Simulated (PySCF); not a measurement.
Isomers C₅H₇NO₂Si:

A. SMILES N#C[C@@H]1CO[SiH2]CC1=O
B. SMILES C(C(=C)C[SiH2]C(=O)O)#N
C. `N#C[C@@H]1CO[SiH2]C(=O)C1`
D. `N#C[C@H]1C[Si@H](C(=O)O)C1`
E. `C=CC(=O)[C@@H](C#N)O[SiH3]`

Spectrum 1. ¹H NMR (300 MHz, computed): δ 6.87 (br s, 1H), 6.42 (m, 1H), 6.25 (m, 1H), 4.58 (t, 2H), 2.13 (t, 2H). ¹³C{¹H} NMR (computed): δ 184.3 (C), 142.2 (CH2), 124.0 (C), 123.6 (C), 22.3 (CH2).

Spectrum 2. ¹H NMR (300 MHz, computed): δ 4.97 (m, 1H), 4.66 (m, 1H), 4.61 (m, 1H), 4.37 (m, 1H), 3.08 (m, 1H), 2.95 (m, 1H), 2.67 (m, 1H). ¹³C{¹H} NMR (computed): δ 243.9 (C), 122.2 (C), 69.7 (CH2), 59.2 (CH2), 30.9 (CH).

Spectrum 3. ¹H NMR (300 MHz, computed): δ 6.86 (br s, 1H), 5.28 (m, 1H), 3.24 (m, 1H), 2.30 (m, 2H), 1.82 (m, 2H). ¹³C{¹H} NMR (computed): δ 182.9 (C), 129.3 (C), 20.6 (CH), 20.1 (CH2).

Spectrum 4. ¹H NMR (300 MHz, computed): δ 7.45 (m, 1H), 6.87 (m, 1H), 6.58 (m, 1H), 5.18 (s, 1H), 5.18 (s, 3H). ¹³C{¹H} NMR (computed): δ 198.0 (C), 146.5 (CH2), 135.6 (CH), 119.5 (C), 68.7 (CH).

Spectrum 5. ¹H NMR (300 MHz, computed): δ 5.36 (m, 1H), 5.11 (m, 1H), 4.78 (m, 1H), 4.39 (m, 1H), 3.95 (m, 1H), 3.06 (m, 1H), 2.10 (m, 1H). ¹³C{¹H} NMR (computed): δ 204.4 (C), 124.4 (C), 74.6 (CH2), 49.3 (CH), 36.4 (CH2).

Computational details: coordinates at the GFN2-xTB level, GIAO PBE0/pcSseg-1 shieldings, in PySCF 2.14 (non-relativistic, one conformer, equivalent nuclei averaged, gas phase).

Chemical shifts δ = σref − σ; TMS for ¹H, ¹³C, all at this level. Where no couplings were computed, multiplicities follow the n + 1 count of equivalent neighbours, and m marks all less simple cases (inequivalent or close neighbours, rings, F or P nearby). Acid and N–H amide carbonyl carbons lie up to 10 ppm further downfield in solution (hydrogen bonding). Shifts are as computed. Against solution values, carbons near 30 ppm lie about +3 ppm off and those near 130 ppm about +5 ppm. Of 1211 compounds with measured shifts, 218 miss one by over three times the rms of a fit or turn the order of signals round; such compounds aren't used in these exercises. OH and NH positions are gas-phase values without hydrogen bonding to other molecules.

Q: Match each spectrum to its structure.

A: 1–B, 2–C, 3–D, 4–E, 5–A.

- Spectrum 1 (B): 5 ¹³C signals; δC 142.2 is a terminal =CH2 carbon; δC 124.0 is a nitrile carbon.
- Spectrum 2 (C): 5 ¹³C signals; δC 122.2 is a nitrile carbon; δC 69.7 is an sp3 CH2 bonded to O.
- Spectrum 3 (D): 4 ¹³C signals; δC 129.3 is a nitrile carbon; δC 20.6 is an sp3 CH α to a nitrile.
- Spectrum 4 (E): 5 ¹³C signals; δC 198.0 is a ketone carbonyl carbon; δC 146.5 is a β carbon of a C=C–C=O unit.
- Spectrum 5 (A): 5 ¹³C signals; δC 204.4 is a ketone carbonyl carbon; δC 124.4 is a nitrile carbon.

Time and hardware: 5 timed runs behind this (PBE0/pcSseg-1 NMR shielding; inputs of 16 atoms) needed 33 s to 2 min of wall time each (median 38 s), on one thread of various Arm Neoverse and Intel Xeon processors. The hosts were shared with other jobs.
